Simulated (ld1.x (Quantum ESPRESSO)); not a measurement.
# Scattering properties, TM potential for Md (Z = 101)

- Element: Md (Z = 101)
- Generator: ld1.x (Quantum ESPRESSO) 7.5
- Type: norm-conserving Troullier–Martins (Kleinman–Bylander form)
- Functional: PBE
- Relativity: scalar-relativistic
- Frozen core: [Xe] 4f14 5d10 6s2
- Valence charge: 21
- Reference configuration: 5f13 6p6 6d0 7s2 7p0
- Partial waves: 6p (bound): rc 2.30 bohr; 6d (bound, empty): rc 3.80 bohr; 5f (bound): rc 1.30 bohr; 7s (bound): rc 2.80 bohr
- Local potential: the s channel
- Core correction: none

The phase is arctan(r·u′/u) with u = r·R(r), unwrapped; energies in Ry, scanned from -4 to 5 Ry. A pole is an energy at which the radial function vanishes at the test radius. The pseudo phase is shifted by a multiple of π to meet the all-electron one at the reference energy, and phase errors are pseudo minus all-electron; the curves can meet again beyond the range given. Levels narrower than the energy grid can be missing from the lists of poles. n/a: not evaluated, since a narrow level or a reset projector energy made the automatic matching unsafe.

| channel | radius (bohr) | reference energy (Ry) | poles, all-electron | poles, pseudo | unbroken range about the reference energy with phases within 0.05 rad | phase error 1 Ry above the reference energy (rad) |
| --- | --- | --- | --- | --- | --- | --- |
| s | 4.12 | -0.30 | 0.24, 3.62 | 0.23, 2.96 | below 1.1 | -0.011 |
| p | 4.12 | -1.86 | -1.84, 1.19 | -1.84, 1.48 | below -0.2 | +0.004 |
| d | 4.12 | -0.03 | 0.28, 2.76 | 0.29, 3.09 | below 0.9 | +0.064 |
| f | 4.12 | -0.40 | 1.96 | 2.35 | n/a | n/a |

Phases in the p channel:

| E (Ry) | all-electron | pseudo |
| --- | --- | --- |
| -4.00 | 1.445 | 1.445 |
| -3.76 | 1.440 | 1.440 |
| -3.52 | 1.435 | 1.435 |
| -3.28 | 1.430 | 1.430 |
| -3.04 | 1.424 | 1.424 |
| -2.80 | 1.416 | 1.417 |
| -2.56 | 1.408 | 1.408 |
| -2.32 | 1.397 | 1.397 |
| -2.08 | 1.379 | 1.379 |
| -1.84 | -1.635 | -1.635 |
| -1.60 | -1.766 | -1.765 |
| -1.36 | -1.792 | -1.790 |
| -1.12 | -1.821 | -1.819 |
| -0.88 | -1.861 | -1.857 |
| -0.64 | -1.923 | -1.914 |
| -0.40 | -2.034 | -2.011 |
| -0.16 | -2.293 | -2.215 |
| 0.08 | -3.109 | -2.790 |
| 0.32 | -4.123 | -3.857 |
| 0.56 | -4.462 | -4.343 |
| 0.80 | -4.600 | -4.525 |
| 1.04 | -4.677 | -4.617 |
| 1.28 | -4.731 | -4.675 |
| 1.52 | -4.777 | -4.718 |
| 1.76 | -4.823 | -4.754 |
| 2.00 | -4.878 | -4.788 |
| 2.24 | -4.957 | -4.823 |
| 2.48 | -5.104 | -4.866 |
| 2.72 | -5.511 | -4.924 |
| 2.96 | -6.720 | -5.018 |
| 3.20 | -7.393 | -5.210 |
| 3.44 | -7.596 | -5.777 |
| 3.68 | -7.687 | -6.932 |
| 3.92 | -7.741 | -7.421 |
| 4.16 | -7.777 | -7.592 |
| 4.40 | -7.804 | -7.676 |
| 4.64 | -7.826 | -7.727 |
| 4.88 | -7.845 | -7.762 |

The run behind this took 4.1 s of wall time on one thread (processor not recorded).
